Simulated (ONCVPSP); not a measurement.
Building the ONCV potential for Cs (PBE, scalar-relativistic).

* Element: caesium (Cs)
* Generator: ONCVPSP 4.0.1
* Type: optimised norm-conserving Vanderbilt (ONCV)
* Functional: PBE
* Relativity: scalar-relativistic
* Frozen core: [Kr] 4d10 5s2
* Valence charge: 7
* Reference configuration: 5p6 6s1
* Partial waves: 6s: rc 4.00 bohr, ncon 4, nbas 8, qcut 1.8 1/bohr, 2 projectors, debl 2.6 Ha; 5p: rc 2.10 bohr, ncon 5, nbas 10, qcut 4.7 1/bohr, 1 projector; d scattering state at 0.18 Ha: rc 4.20 bohr, ncon 4, nbas 8, qcut 2.7 1/bohr, 2 projectors, debl 2.3 Ha
* Local potential: polynomial inside 1.70 bohr (lpopt 5, dvloc0 0 Ha)
* Core correction: Teter function fitted to the true core (icmod 2), fcfact 0.65

All-electron outer shells of the reference configuration (PBE, scalar-relativistic, ld1.x):

| shell | level (eV) | outermost node (bohr) | outermost maximum (bohr) |
| --- | --- | --- | --- |
| 5p | -13.52 | 0.89 | 1.79 |
| 6s | -2.09 | 2.11 | 4.80 |

(1) Does the generator finish with these settings?

Answers

(1) No. ONCVPSP 4.0.1 stopped with "ERROR pspot: first pseudo wave function has node, program will stop": the optimised pseudo-wave of the first projector has a node, so the radial equation cannot be inverted for a potential. It happened in the s channel.

Time and hardware: the ONCVPSP run behind this lasted 0.47 s of wall time on one thread (processor not recorded).
